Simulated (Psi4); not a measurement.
P (SMILES [P]), quartet.

Psi4 was given this input:
```
memory 2 GB

molecule mol {
0 4
P     0.000000    0.000000    0.000000
}

set {
  basis def2-svp
  reference uhf
}

energy('ccsd(t)')
print_variables()
```

Question: What does this run give for the number of basis functions, SCF-reference <S^2>, coupled-cluster correlation energy (without the perturbative part), MP2 correlation energy?

Answer: 
number of basis functions: 18
SCF-reference <S^2>: 3.750
coupled-cluster correlation energy (without the perturbative part): -0.0858 Eh
MP2 correlation energy: -0.0694 Eh

These values belong to the state on which the SCF converged, which isn't shown to be the lowest.
